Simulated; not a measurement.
Results of a calculation; reference values are marked as such.
All-electron atom: the dysprosium ion Dy4+ in [Kr] 4d10 4f8 5s2 5p5 6p1 (not the ground configuration).

Level of theory: non-relativistic Kohn-Sham, PBE, spin-polarised, spherical densities, point nucleus; open shells are filled with parallel spins first (spin-orbit coupling, left out, can overturn this in heavy ions); relativity is left out, which matters for an element this heavy (a radial shooting solver on a logarithmic mesh with Libxc functionals).

Energy parts (eV):
part                      energy
total                 -316737.23
kinetic                316648.90
electron-nucleus      -748878.96
Hartree                122304.10
exchange-correlation    -6811.27

Orbitals (lengths in bohr, moments of r in powers of bohr; r(max) is where P^2 peaks):
orbital  occ.  eigenvalue (eV)   <1/r>      <r^2>   r(max)
1s up       1        -50261.64   65.46  0.0007057  0.01524
1s down     1        -50261.54   65.46  0.0007057  0.01524
2s up       1        -8105.613   15.24    0.01118  0.08337
2s down     1        -8105.462   15.25    0.01118  0.08337
2p up       3        -7727.147   15.27   0.008308  0.06486
2p down     3        -7727.006   15.27   0.008307  0.06486
3s up       1        -1844.828   5.772    0.07194   0.2315
3s down     1        -1841.417   5.779    0.07181   0.2314
3p up       3        -1674.834   5.714    0.06718   0.2190
3p down     3        -1671.715   5.721    0.06703   0.2189
3d up       5        -1357.945   5.618    0.05336   0.1744
3d down     5        -1355.689   5.624    0.05321   0.1743
4s up       1        -408.3944   2.475     0.3585   0.5261
4s down     1        -402.4157   2.472     0.3589   0.5262
4p up       3        -340.9277   2.383     0.3765   0.5302
4p down     3        -334.9668   2.379     0.3771   0.5303
4d up       5        -220.0506   2.182     0.4229   0.5341
4d down     5        -214.1165   2.178     0.4246   0.5343
4f up       7         -69.8183   1.739     0.6507   0.5175
4f down     1         -64.0786   1.720     0.6789   0.5197
5s up       1         -94.7416   1.007      1.907    1.198
5s down     1         -91.3257  0.9925      1.952    1.209
5p up       3         -74.8229  0.9156      2.278    1.287
5p down     2         -71.8045  0.8995      2.344    1.301
6p up       1         -28.9210  0.4069      11.05    3.006

The highest occupied level is 6p up at -28.921 eV. Summed over all electrons, <r^2> = 40.03 bohr^2, which gives a Langevin (diamagnetic) susceptibility term of -31.7 x 10^-6 cm^3/mol. The electron density at the nucleus is 2.049e+05 e/bohr^3. The density falls to 0.001 e/bohr^3 at r = 4.15 bohr. Spin moment in Bohr magnetons: 8.

The run behind this took 0.3 s of wall time on one thread (processor not recorded).
